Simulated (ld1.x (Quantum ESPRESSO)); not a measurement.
# An odd input for ld1.x (Quantum ESPRESSO) 7.5 (gadolinium (Gd))

Command:

```bash
ld1.x < Gd.in > Gd.out
```

Input:

```
&input
   title='Gd', zed=64., rel=1, dft='PBESOL', iswitch=3,
   config='[Xe] 4f7 5d1.5 6s1.5 6p0',
   nld=4, rlderiv=3.60, eminld=-6.0, emaxld=5.0, deld=0.02
 /
 &inputp
   pseudotype=3, lpaw=.true., tm=.true., lloc=-1, rcloc=1.20,
   nlcc=.false.,
   which_augfun='PSQ', rmatch_augfun_nc=.true.,
   file_pseudopw='Gd.UPF', file_wfcaegen='ae.wfc', file_wfcncgen='nc.wfc', file_beta='beta', file_chi='chi', file_wfcusgen='us.wfc'
 /
8
5S  1  0   2.00   0.00  1.70  1.80  0.0
6S  2  0   1.50   0.00  1.70  1.80  0.0
5P  2  1   6.00   0.00  2.55  3.30  0.0
6P  3  1   0.00   0.00  2.55  3.30  0.0
5D  3  2   1.50   0.00  1.80  2.10  0.0
5D  3  2   0.00   25.0  1.80  2.10  0.0
4F  4  3   7.00   0.00  1.15  1.30  0.0
4F  4  3   0.00  -0.10  1.15  1.30  0.0
 &test
   configts(1)='4f7 5s2 5p6 5d1.5 6s1.5 6p0'
 /
```

This is an input that runs to its end, with one change: energy of the extra wave 5D set to 25.0 Ry. The unchanged file is no sound one. Note: ghost state, extra bound levels that the all-electron valence spectrum of the same l lacks: s at -101.0 eV (p not tested). A true bound ghost makes a file unfit for plane-wave use. Its overlap operator is not positive definite in a basis up to 400 Ry (lowest eigenvalue p -1.27), so the file is unfit for use: the generalised eigenproblem breaks down once the basis is large enough, and its test numbers describe a broken file.

Problem. How does the run end?

Solution. The program stops during the generation: "compute_chi: chi too large beyond r_c".

```
      Wfc-us  5P rcutus= 3.291  Estimated cut-off energy=     8.26 Ry
      Wfc-us  6P rcutus= 3.291  Estimated cut-off energy=    15.48 Ry
      Wfc-us  5D rcutus= 2.098  Estimated cut-off energy=    25.30 Ry
      Wfc-us  5D rcutus= 2.098  Estimated cut-off energy=    27.71 Ry
      l=   2 integral=    0.000341413 r(ikk)     2.377660252

 %%%%%%%%%%%%%%%%%%%%%%%%%%%%%%%%%%%%%%%%%%%%%%%%%%%%%%%%%%%%%%%%%%%%%%%%%%%%%%
     Error in routine compute_chi (1):
     chi too large beyond r_c
 %%%%%%%%%%%%%%%%%%%%%%%%%%%%%%%%%%%%%%%%%%%%%%%%%%%%%%%%%%%%%%%%%%%%%%%%%%%%%%

     stopping ...
```

Timing: of two timed runs behind this (1 unconverged or failed), the shorter lasted 0.19 s of wall time and the longer 6.3 s, on one thread (processor not recorded).
